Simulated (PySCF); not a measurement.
Molecule: SMILES C(=C)C[SiH2]F, C₃H₇FSi.

Bonds (- single, = double, # triple, : aromatic): C1=C2, C2-C3, C3-Si4, Si4-F5. C1 carries H6, H7; C2 carries H8; C3 carries H9, H10; Si4 carries H11, H12. H6 is cis to C3; H7 is trans to C3.

Frames of a GFN2-xTB Langevin trajectory at 300 K; GIAO PBE0/pcSseg-1 shieldings in PySCF 2.14, gas phase, non-relativistic; equivalent atoms averaged within each frame.

Chemical shifts δ = σref − σ; TMS for ¹³C (σ = 186.93 ppm), ²⁹Si (σ = 349.16 ppm), ¹H (σ = 31.72 ppm); ¹⁹F (σ = 170.95 ppm) vs CFCl3, all at this level. The references are static minima.

Q: How do the shifts (ppm) fluctuate along the trajectory?

A: 
| time (fs) | C2 | C1 | C3 | Si4 | F5 | H8 | H6 | H11/H12 | H7 | H9/H10 |
| --- | --- | --- | --- | --- | --- | --- | --- | --- | --- | --- |
| optimised geometry | 136.5 | 123.6 | 28.1 | 3.8 | -220.0 | 5.88 | 5.47 | 5.05 | 5.30 | 2.25 |
| 250 | 137.9 | 124.3 | 19.2 | -7.7 | -205.0 | 5.94 | 5.67 | 5.27 | 4.56 | 1.92 |
| 425 | 137.5 | 119.1 | 17.4 | 11.7 | -218.3 | 6.56 | 4.51 | 4.54 | 5.53 | 1.55 |
| 625 | 147.9 | 121.6 | 34.1 | 15.3 | -234.2 | 6.96 | 5.59 | 4.78 | 4.80 | 2.37 |
| 800 | 139.7 | 125.5 | 31.4 | 12.0 | -223.3 | 6.76 | 6.35 | 5.29 | 5.16 | 1.83 |
| 1000 | 140.8 | 121.9 | 24.4 | 2.3 | -228.3 | 5.98 | 5.42 | 5.27 | 5.13 | 1.72 |
| mean of frames | 140.8 | 122.5 | 25.3 | 6.7 | -221.8 | 6.44 | 5.51 | 5.03 | 5.03 | 1.88 |
| standard deviation | 4.2 | 2.5 | 7.3 | 9.4 | 11.1 | 0.46 | 0.66 | 0.35 | 0.37 | 0.31 |

5 frames give an uncertainty of the mean of about the standard deviation over 2.2 at best, since frames this close in time may not be independent; classical motion lacks zero-point vibration, and the reference would need the same averaging.

Timing: 6 timed runs behind this (PBE0/pcSseg-1 NMR shielding; inputs of 12 atoms) needed 8.8 to 19 s of wall time each (median 8.8 s), on one thread of Arm Neoverse N1 or Arm Neoverse V1. The hosts were shared, so the times are rough.
